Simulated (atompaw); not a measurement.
**LDA (PW92) PAW (atompaw) dataset for uranium, scalar-relativistic all-electron reference.**

atompaw 4.2.0.5 input, output lines left out:

```
U 92
LDA-PW scalarrelativistic loggrid 2001 logderivrange -6 5 276
7 7 6 5 0 0
7 1 0
6 2 1
5 3 3
0 0 0
c
c
c
c
c
v
v
c
c
c
c
v
v
c
c
c
v
c
v
3
3.00 2.95 2.50 1.65
n
n
y
0.2
n
y
0.25
n
custom polynom2 7 10 vanderbiltortho sinc
4 0 vpsmatchnc
2.35
2.15
2.30
3.00
3.00
3.00
2.00
3.00
```

Task: Estimate the cutoffs (Ry, on a coarse ladder) from which the occupation-weighted sum of valence levels, in a spherical-Bessel basis at the reference potential, stays within 10 and 1 mRy of its value at 400 Ry.

Result: 25 Ry and 100 Ry.

Task: Does the potential have ghost states?

Result: Ghost state, extra bound levels that the all-electron valence spectrum of the same l lacks: s at -98.9 eV. A true bound ghost makes a file unfit for plane-wave use. The logarithmic derivative shows an extra or strongly shifted pseudo pole above the reference energy (p near 0.30 Ry).

Task: Is the overlap operator S = 1 + Σ q|β⟩⟨β| positive definite (Bessel basis up to 400 Ry)?

Result: Yes: its lowest eigenvalue is 0.32 (s channel).

Task: Which valence shell sets the plane-wave cutoff?

Result: 5f: its level needs 35 Ry to come within 1 mRy, against 21 Ry for 6d.

Timing: the atompaw run behind this took 14 s of wall time on one thread (processor not recorded).
